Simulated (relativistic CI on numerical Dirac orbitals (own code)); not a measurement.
**Calculated levels, Ac38+**

Computed by Dirac-Coulomb-Breit CI, separate exchange-only KLI orbitals for each configuration, a model potential for QED, unscaled Slater integrals (own radial code, finite nucleus).

Configurations in the expansion (outside the closed core [Ar] 3d10 4p6 4d10): 4s2 4f5, 4s2 4f4 5s, 4s2 4f4 5p, 4s2 4f3 5s2, 4s2 4f3 5s 5p, 4s 4f6, 4s2 4f3 5p2, 4s2 4f4 6s. Levels of other configurations are missing.

The lowest level is 4s2 4f5 4G°_5/2, with 36 % of that term; Hund's rules for 4s2 4f5 give 6H° with J = 5/2, of which the calculation keeps J, while another term leads.

| No. | Configuration | Term | J | E (eV) | % | Landé g | Lifetime (s) |
| --- | --- | --- | --- | --- | --- | --- | --- |
| 1 | 4s2 4f5 | 4G° | 5/2 | 0.0000 | 36 | 0.641 |  |
| 2 | 4s2 4f5 | 6H° | 7/2 | 7.2601 | 56 | 0.926 | 1.02e-04 |
| 3 | 4s2 4f5 | 6H° | 5/2 | 8.8971 | 30 | 0.940 | 1.07e-04 |
| 4 | 4s2 4f5 | 6F° | 3/2 | 9.5975 | 42 | 0.863 | 1.90e-04 |
| 5 | 4s2 4f5 | 6F° | 1/2 | 10.7912 | 56 | -0.278 | 1.51e-02 |
| 6 | 4s2 4f5 | 6H° | 9/2 | 11.3823 | 54 | 1.031 | 4.94e-04 |
| 7 | 4s2 4f5 | 2L° | 15/2 | 12.3900 | 25 | 1.004 |  |
| 8 | 4s2 4f5 | 6H° | 11/2 | 13.2562 | 33 | 1.051 | 6.92e-03 |
| 9 | 4s2 4f5 | 6F° | 7/2 | 13.8751 | 38 | 1.187 | 2.45e-04 |
| 10 | 4s2 4f5 | 4I° | 13/2 | 14.0638 | 25 | 1.041 | 2.48e-02 |
| 11 | 4s2 4f5 | 6F° | 9/2 | 16.4467 | 26 | 1.188 | 5.79e-04 |
| 12 | 4s2 4f5 | 6F° | 5/2 | 18.2937 | 44 | 1.254 | 6.31e-05 |
| 13 | 4s2 4f5 | 4G° | 11/2 | 18.8825 | 26 | 1.191 | 4.20e-04 |
| 14 | 4s2 4f5 | 4I° | 9/2 | 19.5813 | 36 | 0.978 | 4.40e-05 |
| 15 | 4s2 4f5 | 6H° | 5/2 | 19.8393 | 19 | 1.035 | 4.16e-05 |
| 16 | 4s2 4f5 | 4M° | 15/2 | 19.9034 | 33 | 1.083 | 1.14e-04 |
| 17 | 4s2 4f5 | 4F° | 3/2 | 20.3102 | 52 | 0.721 | 5.25e-05 |
| 18 | 4s2 4f5 | 4K° | 11/2 | 20.5756 | 36 | 1.046 | 9.16e-05 |
| 19 | 4s2 4f5 | 6H° | 13/2 | 20.7584 | 39 | 1.038 | 1.20e-04 |
| 20 | 4s2 4f5 | 2P° | 1/2 | 21.8104 | 61 | 0.319 | 5.18e-05 |
| 21 | 4s2 4f5 | 6P° | 3/2 | 21.8512 | 35 | 1.739 | 3.36e-04 |
| 22 | 4s2 4f5 | 4M° | 17/2 | 22.0082 | 58 | 1.012 | 1.20e-04 |
| 23 | 4s2 4f5 | 4H° | 7/2 | 22.5458 | 35 | 0.973 | 7.22e-05 |
| 24 | 4s2 4f5 | 4G° | 7/2 | 23.3476 | 33 | 0.975 | 5.49e-05 |
| 25 | 4s2 4f5 | 4L° | 15/2 | 24.5452 | 52 | 1.000 | 1.81e-04 |
| 26 | 4s2 4f5 | 4H° | 9/2 | 24.6469 | 29 | 1.005 | 1.48e-04 |
| 27 | 4s2 4f5 | 4M° | 19/2 | 24.6926 | 41 | 1.040 | 5.00e-03 |
| 28 | 4s2 4f5 | 4I° | 9/2 | 24.7339 | 21 | 1.064 | 8.36e-05 |
| 29 | 4s2 4f5 | 2N° | 21/2 | 25.2065 | 45 | 1.049 | 1.23e+00 |
| 30 | 4s2 4f5 | 4H° | 11/2 | 25.5425 | 26 | 1.082 | 1.93e-04 |

Energies count from the lowest computed level; ° marks odd parity; lifetimes are radiative, by E1, M1, E2, M2, E3 decay to levels of this space only; some are left blank where a channel outside the calculation adds to the decay or the decay crosses a small, uncertain gap.

The mean weight of the leading LS term, summed over parents, in these 30 levels is 38 %, and that of the leading jj configuration (from the same eigenvectors) 76 %, so jj coupling describes them better and the LS labels are nominal.

At this charge energies of transitions that change n are usually good to better than 1 %, and those within a shell (Δn = 0) to a few per cent. Terms inside the open d or f shell come out 10 to 20 % too wide with unscaled integrals.

LS names give the leading component of a level, which can be under half, so a name can repeat, a term be missing and a line seem to break the LS rules.

Cost: the run behind this took 1.8 s (wall time) on one thread (processor not recorded).
